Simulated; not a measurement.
Isolated molecules relaxed with PBE0-D4/def2-TZVP; ΔE leaves out vibrations. CBS: MP2 limit from def2 TZ/QZ plus the TZ coupled-cluster correction, frozen cores. def2 core potentials past Kr. For Sn outer-core shells are correlated without core-valence functions, which leaves a few kJ/mol of doubt a bond. Each species was taken in one conformer, which may not be the lowest.

Reaction (redistribution): `[NH2][Sn][Cl]` + `CS[SiH](Cl)Cl` → `C[S][Sn][Cl]` + `N[SiH](Cl)Cl`

```json
{"level": "CCSD(T)/def2-SVP", "ΔE (eV)": "-0.59"}
{"level": "MP2/CBS(def2)", "ΔE (eV)": "-0.55"}
```

What does CCSD(T)/CBS give? (Best estimate.)

The calculation gave: -0.56 eV. The listed levels differ from it by -0.03, 0.01 eV.

Largest T1 diagnostic among the species: 0.016.

In def2-TZVPP, CCSD(T) changes the Hartree–Fock value by +0.11 eV (the triples alone add +0.01 eV) and MP2 changes it by +0.12 eV. From BLYP to BHLYP (50 % exact exchange), in def2-TZVPP and without D4, ΔE moves by −0.04 eV. Leaving LDA and LC-ωPBE aside and taking each functional with its dispersion term where it has one, the values, not all of them listed here, spread over 0.13 eV, from BHLYP-D4 to ωB97X-V. LDA lies −0.04 eV from PBE without D4.

CCSD(T)/CBS has its own doubt, a few kJ/mol and more with outer-core shells, so smaller differences from it don't rank the levels.

Wall times of runs on species here (5 to 9 atoms): BHLYP-D4/def2-TZVPP single point (4 runs), 1.3 to 12 s each; CCSD(T)/def2-SVP single point (4 runs), 1.1 to 10 s each; wB97X-V/def2-TZVPP single point (4 runs), 3.6 to 22 s each; PBE0-D4/def2-TZVP vibrational analysis (3 runs), 30 s to 8.4 min each. They ran on 2 to 4 threads of AMD EPYC 7R13 or Arm Neoverse V1 (where recorded). Some hosts were shared, and the program was a development build.
